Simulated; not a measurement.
Results of a calculation; reference values are marked as such.
Neutral iron, 26 electrons, occupied as [Ar] 3d6 4s1 4p1 (not the ground configuration). Code: a radial shooting solver on a logarithmic mesh with Libxc functionals. Model: scalar-relativistic Kohn-Sham, exchange-only LDA, spin-unpolarised, spherical densities, point nucleus.

X-ray form factor f0, the Fourier transform of the density (f0(0) = 26):

sin(theta)/lambda (1/angstrom),f0 (electrons)
0.05,25.178
0.1,23.482
0.15,21.681
0.2,19.938
0.25,18.266
0.3,16.674
0.4,13.816
0.5,11.507
0.6,9.775
0.8,7.663
1,6.544
1.25,5.580
1.5,4.707
2,3.186

Cost: the run behind this took 0.12 s of wall time on one thread (processor not recorded).
